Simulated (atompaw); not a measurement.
## What the settings do to the PAW (atompaw) potential of Ga

Base potential:

- Element: gallium
- Generator: atompaw 4.2.0.5
- Type: PAW
- Functional: PBEsol
- Relativity: scalar-relativistic
- Frozen core: [Ar]
- Valence charge: 13
- Reference configuration: 3d10 4s2 4p1
- Partial waves: 4s (bound): rc 1.60 bohr; 4s channel at 1.25 Ry: rc 1.60 bohr; 4p (bound): rc 2.70 bohr; 4p channel at 0.95 Ry: rc 2.70 bohr; 3d (bound): rc 1.30 bohr; 3d channel at 0.7 Ry: rc 1.30 bohr
- Local potential: bessel scheme, radius 2.25 bohr
- Core correction: smooth core density matched at 2.50 bohr
- Augmentation charge: besselshape compensation charge, radius 2.55 bohr; PAW radius 2.70 bohr; waves and projectors: custom polynom vanderbiltortho

Cutoffs, loose and tight: the cutoffs (Ry, on a coarse ladder) from which the occupation-weighted sum of valence levels, in a spherical-Bessel basis at the reference potential, stays within 10 and 1 mRy of its value at 400 Ry. They see the waves, projectors and local potential, not the compensation charge or the core. A dash means not determined.

```tsv
change	outcome	cutoff, loose	cutoff, tight	bound ghosts
base	generated	90 Ry	160 Ry	none
augmentation besselshape compensation charge, radius 2.60 bohr; PAW radius 2.70 bohr; waves and projectors: custom polynom vanderbiltortho	generated	90 Ry	160 Ry	none
local potential ultrasoft scheme with l = 3 at 0.5 Ry, radius 2.25 bohr	generated	90 Ry	160 Ry	none
augmentation besselshape compensation charge, radius 2.55 bohr; PAW radius 2.70 bohr; waves and projectors: custom rrkj gramschmidtortho	generated	80 Ry	140 Ry	none
wave 4s (bound): rc 1.60 bohr becomes 4s (bound): rc 2.64 bohr	generated	90 Ry	160 Ry	none
wave 4s channel at 1.25 Ry: rc 1.60 bohr becomes 4s channel at -0.42 Ry: rc 1.60 bohr	generated	90 Ry	160 Ry	none
augmentation gaussian compensation charge, radius 2.55 bohr; PAW radius 2.70 bohr; waves and projectors: custom polynom vanderbiltortho	generated	90 Ry	160 Ry	none
functional PBE	generated	100 Ry	160 Ry	none
wave 4p channel at 0.95 Ry: rc 2.70 bohr becomes 4p channel at 0.95 Ry: rc 2.28 bohr	generated	90 Ry	160 Ry	none
reference 3d10 4s1.5 4p1.5	generated	100 Ry	160 Ry	none
```

Q: What comes out with this change to the base: core [Ar] 3d10, valence charge 3; reference 4s2 4p0; waves now 4s (bound): rc 2.25 bohr; 4s channel at 2.3 Ry: rc 2.15 bohr; 4p (bound): rc 2.25 bohr; 4p channel at 1.35 Ry: rc 2.25 bohr; local potential bessel scheme, radius 1.80 bohr; core correction smooth core density matched at 1.90 bohr; augmentation besselshape compensation charge, radius 1.80 bohr; PAW radius 2.25 bohr; waves and projectors: custom polynom vanderbiltortho?

A: outcome: generated; cutoff, loose: 6 Ry; cutoff, tight: 10 Ry; bound ghosts: none.

Q: What comes out with this change to the base: local potential bessel scheme, radius 2.38 bohr?

A: outcome: failed: atompaw: The overlap operator has at least one negative eigenvalue!. Cause: the overlap operator built from these waves and projectors is not positive definite.

Q: What comes out with this change to the base: waves 4s (bound); 4s channel at 1.25 Ry; 4p (bound); 4p channel at 0.95 Ry; 3d (bound); 3d channel at 0.7 Ry; augmentation besselshape compensation charge, radius 2.55 bohr; PAW radius 2.70 bohr; waves and projectors: bloechl?

A: outcome: generated; cutoff, loose: 30 Ry; cutoff, tight: 40 Ry; bound ghosts: none.

Timing: 13 timed runs behind this (1 unconverged or failed) lasted 6.4 to 14 s of wall time each (median 14 s), on one thread (processor not recorded).
